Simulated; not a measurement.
`[CH3][Nb]([CH3])([CH3])=[O]`. Total charge 0; spin multiplicity 1. Nb: def2 effective core potential. Geometry: relaxed with PBE0-D4/def2-TZVP.

```xyz
14

C    -0.356   -1.467    1.425
Nb    0.032   -0.331   -0.359
C    -1.591    0.994   -0.855
C     1.911    0.714   -0.266
O     0.164   -1.418   -1.644
H     0.381   -1.184    2.190
H    -1.347   -1.181    1.803
H    -0.332   -2.550    1.298
H    -2.471    0.456   -1.219
H    -1.879    1.592    0.018
H    -1.269    1.679   -1.649
H     1.872    1.504    0.495
H     2.163    1.169   -1.229
H     2.721    0.023   -0.006
```

Question: What is the dipole moment at r2SCAN/def2-TZVPP? (Estimate.)

Answer: The calculation gave: 2.75 D, with components (-0.21, 1.77, 2.10) D in this frame, pointing from negative to positive charge.

Question: And with PBE, B3LYP, ωB97M-V? (Best estimate.)

Answer: Computed: PBE 2.60 D, B3LYP 2.81 D, ωB97M-V 2.81 D.

Question: Give the Mulliken charges with r2SCAN, B3LYP, PBE in def2-TZVPP. (An estimate is asked.)

Answer: the program gave:
| atom | r2SCAN | B3LYP | PBE |
| --- | --- | --- | --- |
| C1 | -0.40 | -0.51 | -0.50 |
| Nb2 | 1.00 | 1.11 | 1.01 |
| C3 | -0.41 | -0.51 | -0.50 |
| C4 | -0.41 | -0.51 | -0.50 |
| O5 | -0.50 | -0.51 | -0.45 |
| H6 | 0.07 | 0.10 | 0.10 |
| H7 | 0.07 | 0.10 | 0.10 |
| H8 | 0.09 | 0.11 | 0.11 |
| H9 | 0.09 | 0.11 | 0.11 |
| H10 | 0.07 | 0.09 | 0.10 |
| H11 | 0.08 | 0.10 | 0.11 |
| H12 | 0.07 | 0.09 | 0.10 |
| H13 | 0.09 | 0.11 | 0.11 |
| H14 | 0.08 | 0.11 | 0.11 |

B3LYP here is the variant with VWN-RPA as its local correlation; programs differ in this.

Wall-clock times of runs on this molecule (14 atoms): PBE0-D4/def2-TZVPP single point, 4.4 s; B97M-V/def2-TZVPP single point, 14 s; wB97M-V/def2-TZVPP single point, 19 s; PBE0-D4/def2-TZVP relaxation, 2 min; PBE0-D4/def2-TZVP vibrational analysis, 4.3 min. They ran on 4 threads of Arm Neoverse V1. The hosts were shared, and the program was a development build.
